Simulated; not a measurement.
A set of 12 reactions (substitution), with CCSD(T)/CBS values in kJ/mol:

```
                                                                       reaction     ΔE
                  `CCCCC(=O)O` + `CO[SiH](S)Cl` → `CO[SiH](Cl)SC` + `CCCC(=O)O`   13.5
`C=C[Si](N)(Cl)O[SiH3]` + `[NH2][GaH2]` → `C=C[NH][GaH2]` + `N[SiH](Cl)O[SiH3]`   46.2
                                      `FC(Cl)(Cl)Br` + HI → `FC(Cl)(Cl)I` + HBr   -9.6
`C[O][Zn][NH2]` + `[OH][Ga]([OH])[Cl]` → `C[O][Ga]([OH])[Cl]` + `[NH2][Zn][OH]`   -7.5
                            `CCCCC(=O)O` + `O[SiH3]` → `O=C(O)O[SiH3]` + `CCCC`   -2.8
                                 `OCC(F)[SiH3]` + `SS` → `FC([SiH3])SS` + CH₃OH   10.5
             `[BH2][GaH][O]CC` + `C=CC(=O)O` → `C=CC(=O)OCC` + `[BH2][GaH][OH]`  -13.6
                                          `CCCCCCCBr` + H–F → `FCBr` + `CCCCCC`   70.2
                           `BCC(C)=S` + `[OH][GeH3]` → `CC(=S)[O][GeH3]` + `BC`    3.4
              `C[Si](O)(F)F` + `[NH2][Sn][SH]` → `C[S][Sn][NH2]` + `O[SiH](F)F`   77.5
                             `OC(=S)O[SiH3]` + H₂Te → `OC(=S)[TeH]` + `O[SiH3]`   36.6
                                    `C=C[SiH2]S` + CH₃NH₂ → `C=CNC` + `[SiH3]S`   40.1
```

Calculated with an electronic-structure code (gas phase, PBE0-D4/def2-TZVP geometries, no zero-point term in ΔE). CBS: MP2 limit from def2 TZ/QZ plus the TZ coupled-cluster correction, frozen cores. This one scheme is used for every species. DFT in def2-TZVPP. B3LYP here is the variant with VWN-RPA as its local correlation; programs differ in this. Elements past krypton have def2 core potentials. For Br, Ga, Ge, I, Sn, Te outer-core shells are correlated without core-valence functions, which leaves a few kJ/mol of doubt a bond. Scalar relativity is left out up to krypton. Each species was taken in one conformer, which may not be the lowest.

Question: Give the mean, mean absolute and largest difference (level minus CCSD(T)/CBS, kJ/mol) for: PBE-D4, r2SCAN-D4, B3LYP-D4, ωB97X-V, r2SCAN, PBE0, B3LYP, MP2/def2-TZVPP, SCS-MP2/def2-TZVPP, HF/def2-QZVPP, MP2/def2-QZVPP, HF/CBS(def2), MP2/CBS(def2), CCSD/CBS(def2). (Estimate.)

Answer: Computed: 
| level | mean | mean absolute | largest |
| --- | --- | --- | --- |
| PBE-D4 | -6.1 | 8.1 | -20.5 |
| r2SCAN-D4 | -4.1 | 8.2 | -21.0 |
| B3LYP-D4 | -4.6 | 7.3 | -21.6 |
| ωB97X-V | -0.9 | 7.7 | 24.2 |
| r2SCAN | -4.4 | 8.6 | -23.3 |
| PBE0 | -2.6 | 8.5 | -19.3 |
| B3LYP | -4.8 | 9.4 | -31.4 |
| MP2/def2-TZVPP | -0.1 | 1.8 | 5.8 |
| SCS-MP2/def2-TZVPP | -0.8 | 2.3 | -4.7 |
| HF/def2-QZVPP | 1.1 | 12.8 | 37.7 |
| MP2/def2-QZVPP | -0.7 | 2.6 | 8.7 |
| HF/CBS(def2) | 1.1 | 12.7 | 37.4 |
| MP2/CBS(def2) | -0.8 | 3.7 | -11.4 |
| CCSD/CBS(def2) | 1.3 | 1.9 | 5.5 |

The largest T1 diagnostic in the set is 0.017, for `[NH2][Zn][OH]` (customary mark 0.02).

CCSD(T)/CBS is a level of theory with its own doubt, and the functionals carry their triple-zeta basis error, so these figures describe this set and don't rank the functionals.

Wall-clock times of runs on species here (2 to 23 atoms): PBE-D4/def2-TZVPP single point (46 runs), 0.2 to 12 s each on 2 to 4 threads, plus one NVIDIA H100 GPU for 9 of the runs; B3LYP-D4/def2-TZVPP single point (46 runs), 0.25 to 24 s each on 2 to 4 threads, plus one NVIDIA H100 GPU for 9 of the runs; wB97X-V/def2-TZVPP single point (46 runs), 0.4 to 31 s each on 2 to 4 threads, plus one NVIDIA H100 GPU for 9 of the runs; CCSD(T)/def2-QZVPP single point (9 runs), 0.75 to 87 s each on 2 to 4 threads, plus one NVIDIA H100 GPU for one of the runs; CCSD(T)/def2-TZVPP single point (44 runs), 0.25 s to 7.3 min each on 2 to 4 threads, plus one NVIDIA H100 GPU for 12 of the runs; PBE0-D4/def2-TZVP vibrational analysis (33 runs), 1.2 s to 4.2 min each on 2 to 4 threads, plus one NVIDIA H100 GPU for 2 of the runs. They ran on various AMD EPYC, Arm Neoverse and Intel Xeon processors (where recorded). Some hosts and some GPUs were shared, and the program was a development build.
